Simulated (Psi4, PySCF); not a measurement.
H6AlN, singlet, at a GFN2-xTB geometry (such geometries of metal compounds can be far from the true shape), atoms displaced at random by about 0.03 Å a coordinate. Base run: PBE0/def2-SVP, gradient (PySCF).

Input for PySCF:
```python
from pyscf import gto, scf, dft

mol = gto.M(
    atom='''
Al   -0.66673317   -0.11637767    0.50251941
H     0.09349005   -0.74914799    1.69581369
H    -1.12269863    1.36831895    0.57166204
H    -1.46078426   -1.10321381   -0.53490593
N     0.96788830    0.17166715   -0.78824683
H     0.70732267    0.61688212   -1.57836151
H     1.43769379   -0.69846174   -0.97283054
H     1.69932134    0.78818560   -0.16869155
''',
    basis='def2-svp',
    verbose=4,
)

mf = dft.RKS(mol)
mf.xc = 'pbe0'
mf.kernel()
g = mf.nuc_grad_method()
grad = g.kernel()
```

Programs used: Psi4, PySCF; a row that names a program was run with it.

The coordinate followed is x of atom 6.

Variants of this job, named by their change:

| change | dE/dx (Eh/bohr) | net force (Eh/bohr) |
|---|---|---|
| base | 0.017275 | 0.000011 |
| conv_tol = 1e-11 | 0.017275 | 0.000011 |
| finite difference step (bohr) = 0.2; conv_tol = 1e-11 | 0.015652 | - |
| density fitting = on | 0.017266 | 0.000011 |
| density fitting = on; auxbasis_response = off | 0.017278 | 0.001086 |
| code = psi4 | 0.017267 | 0.000007 |
| conv_tol = 1e-6 | 0.017276 | 0.000011 |
| finite difference step (bohr) = 0.05; conv_tol = 1e-11 | 0.017174 | - |
| finite difference step (bohr) = 0.01; conv_tol = 1e-11 | 0.017274 | - |
| grids.level = 0; grid_response = on | 0.019893 | 0.000000 |
| grids.level = 1; grid_response = off | 0.017284 | 0.000024 |
| finite difference step (bohr) = 1e-5; conv_tol = 1e-11 | 0.017278 | - |

The net force is zero for an exact gradient.
